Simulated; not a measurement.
All-electron atom: Am3+ in [Hg] 5f7 6p5 (not the ground configuration).

Calculated with a radial shooting solver on a logarithmic mesh with Libxc functionals: Dirac Kohn-Sham, PBE, spin-unpolarised, spherical densities, point nucleus; open shells are shared between the two j in proportion to 2j + 1.

Energy parts (eV):
| part | energy |
|---|---|
| total | -830455.01 |
| kinetic | 1038847.86 |
| electron-nucleus | -2161416.78 |
| Hartree | 305932.81 |
| exchange-correlation | -13818.90 |

Orbitals (lengths in bohr, moments of r in powers of bohr; r(max) is where P^2 peaks):
orbital	occ.	eigenvalue (eV)	r(max)	<r^2>	small-component weight
1s1/2	2	-125363.1	0.007638	0.0002382	1.38e-01
2s1/2	2	-23719.87	0.04615	0.003492	3.27e-02
2p1/2	2	-22887.44	0.03265	0.002391	3.28e-02
2p3/2	4	-18388.32	0.04199	0.003553	2.73e-02
3s1/2	2	-6066.887	0.1305	0.02262	1.13e-02
3p1/2	2	-5690.230	0.1206	0.02027	1.12e-02
3p3/2	4	-4644.648	0.1391	0.02635	9.60e-03
3d3/2	4	-4059.409	0.1067	0.01969	9.50e-03
3d5/2	6	-3851.398	0.1115	0.02130	9.10e-03
4s1/2	2	-1592.788	0.2900	0.1042	4.14e-03
4p1/2	2	-1421.788	0.2858	0.1036	4.03e-03
4p3/2	4	-1144.783	0.3212	0.1304	3.41e-03
4d3/2	4	-875.9701	0.3084	0.1287	3.20e-03
4d5/2	6	-825.6270	0.3185	0.1370	3.05e-03
4f5/2	6	-471.8039	0.2688	0.1282	2.71e-03
4f7/2	8	-458.3240	0.2732	0.1322	2.65e-03
5s1/2	2	-377.2152	0.5975	0.4391	1.37e-03
5p1/2	2	-309.3469	0.6130	0.4740	1.27e-03
5p3/2	4	-241.3140	0.6855	0.5973	1.05e-03
5d3/2	4	-142.5671	0.7347	0.7443	8.48e-04
5d5/2	6	-132.4573	0.7581	0.7967	7.99e-04
6s1/2	2	-76.3392	1.265	2.120	3.34e-04
6p1/2	1.66667	-56.4522	1.376	2.628	2.68e-04
6p3/2	3.33333	-45.2897	1.572	3.465	2.03e-04
5f5/2	3	-28.6443	0.9465	1.915	3.85e-04
5f7/2	4	-27.4175	0.9658	2.028	3.67e-04
6d3/2	0	-23.2378	2.055	6.609	1.04e-04
7s1/2	0	-22.8045	2.927	11.01	6.97e-05
6d5/2	0	-22.3188	2.137	7.105	9.62e-05
7p1/2	0	-17.9691	3.355	14.45	5.48e-05
7p3/2	0	-15.9274	3.749	17.71	4.71e-05

The highest occupied level is 5f7/2 at -27.418 eV. The density falls to 0.001 e/bohr^3 at r = 3.53 bohr. Summed over all electrons, <r^2> = 50.53 bohr^2, which gives a Langevin (diamagnetic) susceptibility term of -40 x 10^-6 cm^3/mol.

Timing: the calculation behind this needed 0.29 s of wall time on one thread (processor not recorded).
